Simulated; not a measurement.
The nitrogen ion N4+, 3 electrons, occupied as [He] 2s1.

All-electron calculation, scalar-relativistic Kohn-Sham, XLYP, spin-polarised, spherical densities, finite nucleus; open shells are filled with parallel spins first; Fermi nuclear charge, rms radius 2.5582 fm. Program: a radial shooting solver on a logarithmic mesh with Libxc functionals.

Energy parts (hartree):
part                      energy
total                  -48.44629
kinetic                 48.44505
electron-nucleus      -103.23770
Hartree                 11.11049
exchange-correlation    -4.76412

Orbitals (lengths in bohr, moments of r in powers of bohr; <r^-3> diverges for s and p1/2; r(90%) holds 90 % of the orbital's charge):
orbital  occ.  eigenvalue (hartree)     <r>  r(90%)  <r^-3>    <r^2>
1s up       1             -17.68718  0.2280   0.408       -  0.07022
1s down     1             -17.64249  0.2282   0.409       -  0.07029
2s up       1              -3.29252   1.044    1.60       -    1.276

The highest occupied level is 2s up at -89.594 eV. Summed over all electrons, <r^2> = 1.416 bohr^2, which gives a Langevin (diamagnetic) susceptibility term of -1.12 x 10^-6 cm^3/mol.

The run behind this needed 0.14 s (wall time) on one thread (processor not recorded).
